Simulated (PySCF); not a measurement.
Isomers of C6H11NSi.

All values: PBE0/pcSseg-1 (PySCF) at GFN2-xTB geometries, gas phase, one conformer each.

Task: Rank by dipole moment, highest first.
A. `[NH2:1][SiH2:2][C:3]#[C:4][CH2:5][CH:6]1[CH2:7][CH2:8]1` with H–N1–Si2–C3 -67° and 69°, C4–C5–C6–C7 -151°
B. `[CH2:1]=[C:2]([C:3]#[N:4])[CH2:5][SiH2:6][CH2:7][CH3:8]` with C1–C2–C5–Si6 95°, C2–C5–Si6–C7 65°, C5–Si6–C7–C8 -179°
C. `[CH2:1]=[CH:2][CH2:3]/[N:4]=[CH:5]\[C:6](=[CH2:7])[SiH3:8]` with C1–C2–C3–N4 129°, C2–C3–N4–C5 -115°, N4–C5–C6–C7 -83°
D. `[CH:1]#[C:2][C@H:3]([CH3:4])[N:5]([SiH3:6])[CH:7]=[CH2:8]` with C2–C3–N5–Si6 -136°, C3–N5–C7–C8 168°
E. `[N:1]#[C:2][C@H:3]1[CH2:4][CH2:5][CH2:6][CH2:7][SiH2:8]1` with C2–C3–C4–C5 63°, C3–C4–C5–C6 70°, C4–C5–C6–C7 -69°, C5–C6–C7–Si8 57°
F. `[CH2:1]=[CH:2][Si@@H:3]([N:4]=[CH2:5])[CH:6]1[CH2:7][CH2:8]1` with C1–C2–Si3–N4 7°, C2–Si3–N4–C5 -123°, C2–Si3–C6–C7 -162°

Result: E (4.07 D), B (3.29 D), A (2.19 D), C (1.74 D), D (1.23 D), F (0.97 D).

Task: Rank by the lowest IAO charge on any atom, highest value first.
A. `[CH2:1]=[CH:2][Si@@H:3]([N:4]=[CH2:5])[CH:6]1[CH2:7][CH2:8]1` with C1–C2–Si3–N4 7°, C2–Si3–N4–C5 -123°, C2–Si3–C6–C7 -162°
B. `[CH:1]#[C:2][C@H:3]([CH3:4])[N:5]([SiH3:6])[CH:7]=[CH2:8]` with C2–C3–N5–Si6 -136°, C3–N5–C7–C8 168°
C. `[NH2:1][SiH2:2][C:3]#[C:4][CH2:5][CH:6]1[CH2:7][CH2:8]1` with H–N1–Si2–C3 -67° and 69°, C4–C5–C6–C7 -151°
D. `[CH:1]#[C:2][C@:3]([CH3:4])([CH:5]=[CH2:6])[NH:7][SiH3:8]` with C2–C3–C5–C6 6°, C2–C3–N7–Si8 -157°
E. `[CH2:1]=[CH:2][CH2:3]/[N:4]=[CH:5]\[C:6](=[CH2:7])[SiH3:8]` with C1–C2–C3–N4 129°, C2–C3–N4–C5 -115°, N4–C5–C6–C7 -83°
F. `[CH3:1][CH2:2][Si@H:3]1[CH2:4][C@H:5]([C:6]#[N:7])[CH2:8]1` with C1–C2–Si3–C4 80°

Result: E (-0.323 e), B (-0.455 e), A (-0.521 e), F (-0.545 e), D (-0.669 e), C (-0.838 e).

Task: Rank by the highest IAO charge on any atom, lowest value first.
A. `[CH2:1]=[CH:2][CH2:3]/[N:4]=[CH:5]\[C:6](=[CH2:7])[SiH3:8]` with C1–C2–C3–N4 129°, C2–C3–N4–C5 -115°, N4–C5–C6–C7 -83°
B. `[CH:1]#[C:2][C@:3]([CH3:4])([CH:5]=[CH2:6])[NH:7][SiH3:8]` with C2–C3–C5–C6 6°, C2–C3–N7–Si8 -157°
C. `[N:1]#[C:2][C@H:3]1[CH2:4][CH2:5][CH2:6][CH2:7][SiH2:8]1` with C2–C3–C4–C5 63°, C3–C4–C5–C6 70°, C4–C5–C6–C7 -69°, C5–C6–C7–Si8 57°
D. `[CH2:1]=[CH:2][Si@@H:3]([N:4]=[CH2:5])[CH:6]1[CH2:7][CH2:8]1` with C1–C2–Si3–N4 7°, C2–Si3–N4–C5 -123°, C2–Si3–C6–C7 -162°
E. `[NH2:1][SiH2:2][C:3]#[C:4][CH2:5][CH:6]1[CH2:7][CH2:8]1` with H–N1–Si2–C3 -67° and 69°, C4–C5–C6–C7 -151°

Result: A (+0.606 e), B (+0.735 e), C (+0.770 e), E (+0.913 e), D (+1.026 e).

All values together:

```
                 SMILES  μ (D)  HOMO (eV)  LUMO (eV)  lowest IAO charge (e)  highest IAO charge (e)  lowest Hirshfeld charge (e)  highest Hirshfeld charge (e)
   N#C[C@H]1CCCC[SiH2]1   4.07      -8.19       0.52             -0.540 (C)             +0.770 (Si)                   -0.242 (N)                   +0.357 (Si)
       N[SiH2]C#CCC1CC1   2.19      -7.24       0.16             -0.838 (N)             +0.913 (Si)                   -0.319 (N)                   +0.379 (Si)
 CC[Si@H]1C[C@H](C#N)C1   5.01      -8.20       0.15             -0.545 (C)             +0.900 (Si)                   -0.241 (N)                   +0.388 (Si)
    CN(C)C1=C[SiH2]C=C1   2.12      -5.66      -0.99             -0.564 (C)             +0.756 (Si)                   -0.212 (C)                   +0.317 (Si)
      C[SiH2]C/C=C\CC#N   4.18      -7.31      -0.13             -0.718 (C)             +0.777 (Si)                   -0.233 (N)                   +0.354 (Si)
   C=CC/N=C\C(=C)[SiH3]   1.74      -7.06      -0.62             -0.323 (C)             +0.606 (Si)                   -0.150 (N)                   +0.313 (Si)
      C=C(C#N)C[SiH2]CC   3.29      -7.67      -1.38             -0.534 (C)             +0.766 (Si)                   -0.216 (N)                   +0.348 (Si)
 C#C[C@](C)(C=C)N[SiH3]   0.60      -6.88       0.22             -0.669 (N)             +0.735 (Si)                   -0.233 (N)                   +0.341 (Si)
C#C[C@H](C)N([SiH3])C=C   1.23      -6.03       0.39             -0.455 (N)             +0.733 (Si)                   -0.157 (C)                   +0.355 (Si)
   C=C[Si@@H](N=C)C1CC1   0.97      -6.94      -0.84             -0.521 (N)             +1.026 (Si)                   -0.208 (N)                   +0.385 (Si)
C#C[C@@H]1CCN([SiH3])C1   0.50      -6.46       0.61             -0.519 (N)             +0.744 (Si)                   -0.177 (N)                   +0.342 (Si)
  C=C([SiH3])/C=N/C1CC1   2.03      -7.03      -1.27             -0.288 (C)             +0.604 (Si)                   -0.102 (N)                   +0.282 (Si)
```

Conformers: `[N:1]#[C:2][C@H:3]1[CH2:4][CH2:5][CH2:6][CH2:7][SiH2:8]1` with C2–C3–C4–C5 63°, C3–C4–C5–C6 70°, C4–C5–C6–C7 -69°, C5–C6–C7–Si8 57°; `[NH2:1][SiH2:2][C:3]#[C:4][CH2:5][CH:6]1[CH2:7][CH2:8]1` with H–N1–Si2–C3 -67° and 69°, C4–C5–C6–C7 -151°; `[CH3:1][CH2:2][Si@H:3]1[CH2:4][C@H:5]([C:6]#[N:7])[CH2:8]1` with C1–C2–Si3–C4 80°; `[CH3:1][SiH2:2][CH2:3]/[CH:4]=[CH:5]\[CH2:6][C:7]#[N:8]` with C1–Si2–C3–C4 180°, Si2–C3–C4–C5 90°, C4–C5–C6–C7 -103°; `[CH2:1]=[CH:2][CH2:3]/[N:4]=[CH:5]\[C:6](=[CH2:7])[SiH3:8]` with C1–C2–C3–N4 129°, C2–C3–N4–C5 -115°, N4–C5–C6–C7 -83°; `[CH2:1]=[C:2]([C:3]#[N:4])[CH2:5][SiH2:6][CH2:7][CH3:8]` with C1–C2–C5–Si6 95°, C2–C5–Si6–C7 65°, C5–Si6–C7–C8 -179°; `[CH:1]#[C:2][C@:3]([CH3:4])([CH:5]=[CH2:6])[NH:7][SiH3:8]` with C2–C3–C5–C6 6°, C2–C3–N7–Si8 -157°; `[CH:1]#[C:2][C@H:3]([CH3:4])[N:5]([SiH3:6])[CH:7]=[CH2:8]` with C2–C3–N5–Si6 -136°, C3–N5–C7–C8 168°; `[CH2:1]=[CH:2][Si@@H:3]([N:4]=[CH2:5])[CH:6]1[CH2:7][CH2:8]1` with C1–C2–Si3–N4 7°, C2–Si3–N4–C5 -123°, C2–Si3–C6–C7 -162°; `[CH:1]#[C:2][C@@H:3]1[CH2:4][CH2:5][N:6]([SiH3:7])[CH2:8]1` with C2–C3–C4–C5 -106°, C3–C4–C5–N6 -34°, C4–C5–N6–Si7 -159°, C5–N6–C8–C3 -34°; `[CH2:1]=[C:2]([SiH3:3])/[CH:4]=[N:5]/[CH:6]1[CH2:7][CH2:8]1` with C1–C2–C4–N5 -179°, C4–N5–C6–C7 -147°.

Cost: 12 timed runs behind this (PBE0/pcSseg-1 NMR shielding; inputs of 19 atoms) took 24 s to 2.1 min of wall time each (median 40 s), on one thread of various AMD EPYC, Arm Neoverse and Intel Xeon processors. The hosts were shared with other jobs.
